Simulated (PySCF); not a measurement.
## 19F chemical shifts

Level of theory: NMR shieldings at PBE0/pcSseg-1/GIAO, structure optimised with PBE0-D3(BJ)/def2-SVP, in PySCF 2.14 (no solvent, rapidly exchanging positions averaged, relativity neglected, one conformer).

Shieldings were converted by a linear fit to measured shifts: 19F: δ = 160.80 − 0.941σ +14.7 on sp3 carbon (rms 6.9 ppm, 213 shifts, 7.8 ppm with the 5 outliers that the fit left out vs CFCl3, solution or neat liquid). A few per cent of atoms miss by over 2 rms, more outside the fitted compound classes.

Problem. Give the 19F shifts of `Fc1ccc(F)nc1`, `FC(F)[C@H]1C[SiH2]CCO1`, `FC(F)[SiH]1CCOCC1`, `C[C@@H]1C[SiH2][C@@H](F)[C@H](F)O1`, `COC1(C(F)F)C[SiH2]C1`.

Solution. 
```
                                                          compound                    environment  δ (ppm)
                   [F:1][c:2]1[cH:3][cH:4][c:5]([F:6])[n:7][cH:8]1              F6: aryl fluorine    -72.8
                   [F:1][c:2]1[cH:3][cH:4][c:5]([F:6])[n:7][cH:8]1              F1: aryl fluorine   -132.6
     [F:1][CH:2]([F:3])[C@H:4]1[CH2:5][SiH2:6][CH2:7][CH2:8][O:9]1    F1: fluorine of a CF2 group   -129.4
     [F:1][CH:2]([F:3])[C@H:4]1[CH2:5][SiH2:6][CH2:7][CH2:8][O:9]1    F3: fluorine of a CF2 group   -136.1
                                                 FC(F)[SiH]1CCOCC1   fluorine of a CF2 group (×2)   -130.6
[CH3:1][C@@H:2]1[CH2:3][SiH2:4][C@@H:5]([F:6])[C@H:7]([F:8])[O:9]1  F8: fluorine on an sp3 carbon   -127.5
[CH3:1][C@@H:2]1[CH2:3][SiH2:4][C@@H:5]([F:6])[C@H:7]([F:8])[O:9]1  F6: fluorine on an sp3 carbon   -227.7
                                              COC1(C(F)F)C[SiH2]C1   fluorine of a CF2 group (×2)   -117.2
```

Cost: 5 timed runs behind this (PBE0/pcSseg-1 NMR shielding; inputs of 11 to 19 atoms) took 31 to 85 s of wall time each (median 39 s), on one thread of various Arm Neoverse and Intel Xeon processors (where recorded). Some hosts were shared, so the times are rough.
